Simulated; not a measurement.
Al IV, 10 electrons, occupied as [Ne]. All-electron calculation, non-relativistic Kohn-Sham, AM05, spin-polarised, spherical densities, point nucleus. Program: a radial shooting solver on a logarithmic mesh with Libxc functionals.

Unscreened Slater integrals over Kohn-Sham orbitals (eV). They are taken over the spin-up orbitals.

\begin{tabular}{lr}
integral & value \\ \hline
F0(2p,2p) & 41.928 \\
F2(2p,2p) & 19.140 \\
F0(2p,2s) & 40.403 \\
G1(2p,2s) & 24.184 \\
F0(2p,1s) & 59.407 \\
G1(2p,1s) & 7.7719 \\
F0(2s,2s) & 39.442 \\
F0(2s,1s) & 55.862 \\
G0(2s,1s) & 4.3921 \\
F0(1s,1s) & 211.96 \\
\end{tabular}

Time and hardware: the calculation behind this took 0.11 s on one thread (processor not recorded).
